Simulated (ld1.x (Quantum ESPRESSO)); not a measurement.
# Pseudopotential generation for Pu (Z = 94): ultrasoft, PBE, scalar-relativistic.

ld1.x (Quantum ESPRESSO) 7.5 input, shortened:

```
&input
   title='Pu', zed=94., rel=1, dft='PBE', iswitch=3,
   config='[Rn] 5f6 6d0 7s1.5 7p0'
 /
 &inputp
   pseudotype=3, tm=.true., lloc=-1, rcloc=2.35,
   nlcc=.false.
 /
8
6S  1  0   2.00   0.00  1.80  2.25  0.0
7S  2  0   1.50   0.00  1.80  2.25  0.0
6P  2  1   6.00   0.00  2.50  3.10  0.0
7P  3  1   0.00   0.00  2.50  3.10  0.0
6D  3  2   0.00   0.00  2.15  2.75  0.0
6D  3  2   0.00   0.35  2.15  2.75  0.0
5F  4  3   6.00   0.00  1.35  1.55  0.0
5F  4  3   0.00   0.10  1.35  1.55  0.0
 &test
   configts(1)='5f6 6s2 6p6 6d0 7s1.5 7p0'
 /
```

Results:

```json
{
 "Configuration tests": "test run stopped at test 3 of 7 (negative rho)",
 "Lowest eigenvalue of the overlap operator": "-0.20 (p channel); it is negative, so in a basis up to 400 Ry S is not positive definite and the file is unfit for use"
}
```

An occupied level of the Bessel-basis test differs from the generator's by 0.96 Ry, so cutoffs and ghosts were not judged. Its overlap operator is not positive definite in a basis up to 400 Ry (lowest eigenvalue p -0.20), so the file is unfit for use: the generalised eigenproblem breaks down once the basis is large enough, and its test numbers describe a broken file. The potential misses its own reference levels by up to 1.0 eV, so it is not fit for use.

Generation and tests took about 2.6 s on one core of a shared server CPU.
